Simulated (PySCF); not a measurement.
## Structure elucidation problem

An unknown has the formula C7H6FNSi. Its calculated NMR data are:

$^{1}$H NMR (400 MHz, computed): δ 7.54 (m, 1H), 6.82 (d, 1H), 6.77 (m, 1H), 5.92 (s, 1H), 4.97 (s, 2H).

$^{13}$C{$^{1}$H} NMR (computed): δ 170.2 (C), 162.2 (CH), 148.8 (CH), 144.7 (CH), 125.2 (C), 119.8 (C), 110.9 (CH).

Computational details: shielding tensors at PBE0/pcSseg-1 (GIAO), geometry from GFN2-xTB, in PySCF 2.14.0 with density-fitted response routines (no solvent model, single conformer, fast rotation and ring inversion assumed for equivalent nuclei, non-relativistic).

Chemical shifts δ = σref − σ; $^{1}$H (σref 31.72) and $^{13}$C (σref 186.93) vs TMS, all at this level.

Task: What is the structure?

Result: 
1. Rings plus π bonds: 6 (1 ring in the answer).
2. 7 carbon signals for 7 carbons: no two carbons are equivalent.
3. Carbon types of the structure: 3 × C, 4 × CH, leaving 2 H on heteroatoms.
4. δC 170.2, 119.8: fully substituted alkene carbon.
5. δC 162.2, 148.8, 144.7, 110.9: alkene CH; as expected for a trigonal carbon in a double bond.
6. δC 125.2: nitrile carbon; this is the usual window of a C≡N carbon, which has no attached hydrogen.
7. δH 7.54, 6.82, 6.77, 5.92: hydrogen on an alkene CH; attached to an sp2 carbon and in the plane of the double bond.
8. δH 4.97: hydrogen on a silicon bonded to 2 C, in a 5-membered ring.

The compound is SMILES C1=CC(=C\F)/[SiH2]/C1=C\C#N.

The data come from this structure; uniqueness wasn't tested.

Splittings by $^{19}$F in the carbon and heteronuclear signals aren't shown, as no couplings were computed. Shifts are as computed. Against solution values, carbons near 30 ppm lie about +3 ppm off and those near 130 ppm about +5 ppm. Of 1309 compounds with measured shifts, 239 miss one by over three times the rms of a fit or turn the order of signals round; such compounds aren't used in these exercises. No couplings were computed; multiplicities are counted from neighbouring protons, with m where these are inequivalent, close in shift, in a saturated or five-membered ring or joined by F or P, and br s for small geminal =CH2 splittings.

Cost: the PBE0/pcSseg-1 NMR shielding run behind this (16 atoms in its input) needed 76 s of wall time on one thread of Arm Neoverse N1, with a peak memory of 0.91 GiB. The host was shared with other jobs, which can slow a run.
